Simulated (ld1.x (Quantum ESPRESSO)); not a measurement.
Plane-wave convergence, PAW potential for aluminium

| Quantity | Value |
| --- | --- |
| Element | aluminium (Al) |
| Generator | ld1.x (Quantum ESPRESSO) 7.5 |
| Type | PAW |
| Functional | LDA (PZ) |
| Relativity | scalar-relativistic |
| Frozen core | [Ne] |
| Valence charge | 3 |
| Reference configuration | 3s2 3p1 |
| Partial waves | 3s (bound): rcut 2.35, rcutus 2.55 bohr; 3s channel at 0.85 Ry: rcut 2.35, rcutus 2.55 bohr; 3p (bound): rcut 1.90, rcutus 2.40 bohr; 3p channel at 3.05 Ry: rcut 1.90, rcutus 2.40 bohr; 3d channel at 0.3 Ry: rcut 2.10, rcutus 2.25 bohr |
| Local potential | all-electron potential smoothed inside 1.70 bohr (lloc = -2) |
| Core correction | Bessel-smoothed model core, default radius (core density twice the valence density) |
| Augmentation charge | PSQ, inside the norm-conserving radii |

The pseudo-atom Hamiltonian at the reference potential is diagonalised in spherical Bessel functions j_l(qr) that vanish at 20 bohr, with q² up to the cutoff. All-electron valence levels (Ry): 3s -0.5759, 3p -0.2050.

Task: How do the lowest levels (Ry) of each channel move with the cutoff, and are there ghosts?

Result:

```tsv
cutoff (Ry)	s #1	p #1	p #2	d #1	f #1	f #2	Σ f·Δε (mRy)
8	-0.5759	-0.2045	0.0268	0.0468	0.1041	0.2262	0.7
10	-0.5759	-0.2048	0.0267	0.0467	0.1041	0.2262	0.2
12	-0.5759	-0.2049	0.0267	0.0467	0.1041	0.2262	0.1
400	-0.5759	-0.2050	0.0267	0.0467	0.1041	0.2262	0.0
```

Result: no extra level below or beside the all-electron valence levels (s, p, d, f tested); 10 mRy is reached at 6 Ry and 1 mRy at 8 Ry.

Test run stopped at test 1 of 9 (negative rho).

The calculation behind this took 0.55 s (wall time) on one thread (processor not recorded).
